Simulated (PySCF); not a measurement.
# Computed structure and properties of [Lu(ox)]+

System: [Lu(ox)]+ (singlet in the valence; each metal's 4f electrons, 14 of them, lie in its core potential, out of spins and levels); start: template (C2v). Method: PySCF 2.14.0, RKS PBE0, Lu lcecp-1-SVP with ECP60, O def2-SVP, C def2-SVP; non-relativistic Hamiltonian with scalar-relativistic core potentials where named; density fitting; no spin-orbit coupling.

Input of the relaxation:

```python
mol = gto.M(atom='''
Lu     0.00000     0.00000    -1.04119
O      1.33000    -0.00000     0.93851
O     -1.33000     0.00000     0.93851
C      0.78000    -0.00000     2.08851
C     -0.78000     0.00000     2.08851
O      1.35000    -0.00000     3.18851
O     -1.35000     0.00000     3.18851''',
    basis={'Lu': 'lcecp-1-SVP', 'O': 'def2-SVP', 'C': 'def2-SVP'},
    ecp={'Lu': 'lcecp-1-SVP'},
    charge=1, spin=0)
mf = dft.RKS(mol, xc='PBE0')
mf.grids.atom_grid = (50, 194)  # f atoms: unpruned, at least (60, 302)
mf = mf.density_fit()  # fitting sets: Lu AutoAux, O def2-universal-JKFIT, C def2-universal-JKFIT
mf.conv_tol = 1e-08; mf.max_cycle = 55
mf.kernel(dm0)  # dm0: converged density of the start geometry
# quasi-Newton relaxation in Cartesian coordinates to a largest gradient under 0.00045 Eh/bohr, steps kept in the point group
```

Run from Python with OMP_NUM_THREADS=2; the lines above give its settings. Where DIIS fails, smearing, a level shift and second-order steps follow.
It took 49 s on 2 threads of Arm Neoverse V2 (shared host), from the converged density of the start.

Course of the relaxation:

```csv
step,energy above end (eV),largest force component within the symmetry (eV/Å)
0,3.0930,6.613
1,1.4625,6.605
2,0.1979,2.471
3,0.0576,1.509
4,0.0061,0.437
5,0.0003,0.074
6,0.0000,0.040
7,0.0000,0.007
```

Relaxed geometry (C2v):

```xyz
7

Lu    0.0000    0.0000   -0.6710
O     1.2494    0.0000    0.8234
O    -1.2494    0.0000    0.8234
C     0.7849    0.0000    2.1207
C    -0.7849    0.0000    2.1207
O     1.4544    0.0000    3.0863
O    -1.4544    0.0000    3.0863
```

```csv
contact,Å
Lu1–O2 (ox),1.948
```

On the finer grid (75, 302):

```yaml
HOMO: -12.25 eV
LUMO: -8.49 eV
Dipole_about_the_centre_of_mass: 10.72 D
Set_of_Mulliken_populations_of_Lu1_outside_the_core_potential: s 2.22, p 6.13, d 1.11, f 0.07
D3_BJ_dispersion_energy_not_in_the_energies: -0.150 eV
```

```
atom  Mulliken (e)  Löwdin (e)  spin (e)
 Lu1          1.47        1.18      0.00
  O2         -0.44       -0.18      0.00
  O3         -0.44       -0.18      0.00
  C4          0.27        0.10      0.00
  C5          0.27        0.10      0.00
  O6         -0.07       -0.01      0.00
  O7         -0.07       -0.01      0.00
```

The 4f levels lie in the core potential and are missing.

On the grid (50, 194), as all that follows. Harmonic modes: a minimum; lowest 97 cm⁻¹ (negative: unstable), highest 1988 cm⁻¹, zero-point energy 0.718 eV.

Rigid scan of ox along the line from its metal:

distance to the donors' midpoint (Å), energy (eV) and a bar:
```
     1.19      2.106 ###########################
     1.29      0.863 ###########
     1.39      0.198 ###
     1.49      0.000 
     1.59      0.164 ##
     1.69      0.594 ########
     1.79      1.208 ################
     1.94      2.327 ##############################
```

One start shape was tried, so this needn't be the lowest isomer.

An lcecp potential fixes the number of 4f electrons, so in runs with it no electron can move into or out of that shell.
